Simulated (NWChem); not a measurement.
|  | SMILES | formula | geometry optimised at |
|---|---|---|---|
| A | CB1C=NC=N1 | C3H5BN2 | PBE0/def2-SVP |
| B | C1CO[SiH2]O1 | C2H6O2Si | PBE0/def2-SVP |
| C | C#CB(O)O | C2H3BO2 | PBE0/def2-SVP |
| D | FC(F)=C[SiH3] | C2H4F2Si | PBE-D3(BJ)/def2-SVP |

**Question.** Rank by dipole moment, lowest first, as NWChem gives it at PBE/6-31G*. Flexible species stand in one conformer each, which need not be the lowest.

**Answer.** D (0.56 D), B (0.99 D), A (1.78 D), C (2.52 D)
